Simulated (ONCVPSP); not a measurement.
**Building the ONCV potential for praseodymium (Pr) (PBEsol, scalar-relativistic).**

ONCVPSP 4.0.1 input, shortened (lines: element, Z, core and valence counts, functional; n l f; lmax; l rc ep ncon nbas qcut; lloc lpopt rc5 dvloc0; l nproj debl; icmod fcfact rcfact), PBEsol, scalar-relativistic:

```
  Pr 59.00    9    4  -116133      upf
    1    0    2.00
    2    0    2.00
    2    1    6.00
    3    0    2.00
    3    1    6.00
    3    2   10.00
    4    0    2.00
    4    1    6.00
    4    2   10.00
    4    3    3.00
    5    0    2.00
    5    1    6.00
    6    0    1.00
    3
    0    2.85    0.00    4    8    4.10
    1    2.05    0.00    4    8    6.60
    2    2.55    0.20    5    9    3.20
    3    1.45    0.00    4    9    9.70
    4    5    0.95    3.00
    0    2    1.60
    1    2    3.50
    2    3    2.70
    3    3    0.30
    3    5.00    1.70
```

In the d channel the program set the typed energies aside and used 0.050, 2.750, 5.450 Ha.

All-electron outer shells of the reference configuration (PBEsol, scalar-relativistic, ld1.x):

```
shell  level (eV)  outermost node (bohr)  outermost maximum (bohr)
   5s      -44.93                   0.74                      1.35
   5p      -27.34                   0.79                      1.53
   6s       -8.08                   1.80                      3.61
   4f       -7.08                      –                      0.69
```

What the tests gave:

```json
{
  "Cutoffs needed": "50 Ha and 158 Ha (the cutoffs (Ha) at which the residual kinetic energy of the hardest occupied pseudo-wave falls to 1 and 0.1 mHa per electron)",
  "Ghost test": "ghosts flagged at negative energy: s at -175.5 eV; GHOST(+) flagged for f at 1.88 eV, p at 44.9 eV, d at 280.1 eV; a true bound ghost makes a file unfit for plane-wave use",
  "Configuration tests": "tests left out (the all-electron energies of this program are off by 10 to 40 meV for near-neutral 4f atoms)",
  "rms error of d²Exc/dni dnj": "10.62 mHa without and 4.30 mHa with the model core"
}
```

Generation and tests took about 9.4 s on one core of a shared server CPU.
